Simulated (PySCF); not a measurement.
C3H4BF2N (SMILES CN1C=C(F)B1F), singlet, geometry from GFN2-xTB; B3LYP/3-21G (PySCF).

This input is right and runs as meant.

Here is a job for PySCF.
```python
from pyscf import gto, scf, dft

mol = gto.M(
    atom='''
C    -2.371127   -0.350563   -0.082786
N    -0.953455   -0.155172   -0.033025
C     0.051858   -1.224842    0.024751
C     1.114653   -0.426079    0.049915
F     2.420253   -0.725795    0.104671
B     0.065600    0.807391   -0.012557
F     0.020514    2.117887   -0.038647
H    -2.861046    0.620150   -0.119307
H    -2.651820   -0.923869   -0.972106
H    -2.718704   -0.890818    0.803595
H    -0.161458   -2.276134    0.036284
''',
    basis='3-21g',
    charge=0,
    spin=0,
    verbose=4,
)

mf = dft.RKS(mol)
mf.xc = 'b3lyp'
mf.kernel()
```

It converges to -393.85523 Eh.

Edit:
```diff
     spin=0,
+    max_memory=4,
 )
```

Task: Predict the outcome of the edited job.

Result: max_memory was typed in GB, but PySCF reads MB. The program accepts it and gives the same energy as the correct input, -393.85523 Eh, so here the slip does no harm.

Edit:
```diff
     atom='''
-C    -2.371127   -0.350563   -0.082786
-N    -0.953455   -0.155172   -0.033025
-C     0.051858   -1.224842    0.024751
-C     1.114653   -0.426079    0.049915
-F     2.420253   -0.725795    0.104671
-B     0.065600    0.807391   -0.012557
-F     0.020514    2.117887   -0.038647
-H    -2.861046    0.620150   -0.119307
-H    -2.651820   -0.923869   -0.972106
-H    -2.718704   -0.890818    0.803595
-H    -0.161458   -2.276134    0.036284
+C    -2.37112689   -0.35056281   -0.08278616
+N    -0.95345456   -0.15517216   -0.03302473
+C     0.05185757   -1.22484216    0.02475111
+C     1.11465312   -0.42607944    0.04991522
+F     2.42025305   -0.72579518    0.10467068
+B     0.06560041    0.80739072   -0.01255695
+F     0.02051411    2.11788743   -0.03864729
+H    -2.86104603    0.62014981   -0.11930727
+H    -2.71870381   -0.89081849    0.80359543
+H    -0.16145753   -2.27613424    0.03628393
 ''',
```

Task: What does the program do after this edit?

Result: The line of atom 9 (H) was lost. The program stops before any SCF cycle: `RuntimeError: Electron number 51 and spin 0 are not consistent`.

Edit:
```diff
 mf.xc = 'b3lyp'
+mf.disp = 'd3-bj'
 mf.kernel()
```

Task: What does the program do after this edit?

Result: The dispersion key is misspelt. The program stops before any SCF cycle: `ValueError: Unknown dispersion version d3-bj.`.

Edit:
```diff
     atom='''
-C    -2.371127   -0.350563   -0.082786
-N    -0.953455   -0.155172   -0.033025
-C     0.051858   -1.224842    0.024751
-C     1.114653   -0.426079    0.049915
-F     2.420253   -0.725795    0.104671
-B     0.065600    0.807391   -0.012557
-F     0.020514    2.117887   -0.038647
-H    -2.861046    0.620150   -0.119307
-H    -2.651820   -0.923869   -0.972106
-H    -2.718704   -0.890818    0.803595
-H    -0.161458   -2.276134    0.036284
+C    -2.37112689   -0.35056281
+N    -0.95345456   -0.15517216   -0.03302473
+C     0.05185757   -1.22484216    0.02475111
+C     1.11465312   -0.42607944    0.04991522
+F     2.42025305   -0.72579518    0.10467068
+B     0.06560041    0.80739072   -0.01255695
+F     0.02051411    2.11788743   -0.03864729
+H    -2.86104603    0.62014981   -0.11930727
+H    -2.65182005   -0.92386939   -0.97210566
+H    -2.71870381   -0.89081849    0.80359543
+H    -0.16145753   -2.27613424    0.03628393
 ''',
```

Task: What happens when this is run?

Result: The z coordinate of atom 1 was lost. The program stops before any SCF cycle: `ValueError: Zmatrix format error at L1 N    -0.95345456   -0.15517216   -0.03302473`.
